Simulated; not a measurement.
Basis sets compared for W(NEt)Br4 (C2H5Br4NW). Charge 0, multiplicity 1. Geometry r2SCAN-D4/def2-SVP. The program on 2 threads of AMD EPYC 7R13 on a shared host; times are rough, and most runs start from earlier orbitals.

```csv
atom,x (Å),y (Å),z (Å)
W1,-1.466,-1.253,0.284
N2,0.001,-0.500,-0.174
C3,1.186,0.205,-0.515
C4,1.156,1.638,0.008
H5,2.043,-0.357,-0.099
H6,1.285,0.182,-1.616
H7,2.084,2.153,-0.281
H8,0.302,2.188,-0.413
H9,1.072,1.651,1.104
Br10,-1.183,-3.578,-0.545
Br11,-2.892,-0.828,-1.711
Br12,-2.680,0.605,1.406
Br13,-0.910,-2.107,2.553
```

In the def2 sets W takes a core potential; there is no spin–orbit coupling.

```json
{"level": "PBE-D4/def2-SVP", "functions": "227", "energy (Eh)": "-10494.9287", "HOMO (eV)": "-6.33", "LUMO (eV)": "-4.86", "wall time": "8.5 s"}
{"level": "PBE0-D4/def2-SVP", "functions": "227", "energy (Eh)": "-10495.2235", "HOMO (eV)": "-7.56", "LUMO (eV)": "-4.41", "wall time": "17 s"}
```

(1) Estimate the rows for PBE-D4/def2-TZVP, PBE0-D4/def2-TZVP.

## Answers

(1) 
| level | functions | energy (Eh) | HOMO (eV) | LUMO (eV) | wall time |
| --- | --- | --- | --- | --- | --- |
| PBE-D4/def2-TZVP | 355 | -10496.3417 | -6.42 | -4.90 | 14 s |
| PBE0-D4/def2-TZVP | 355 | -10496.6375 | -7.60 | -4.36 | 16 s |
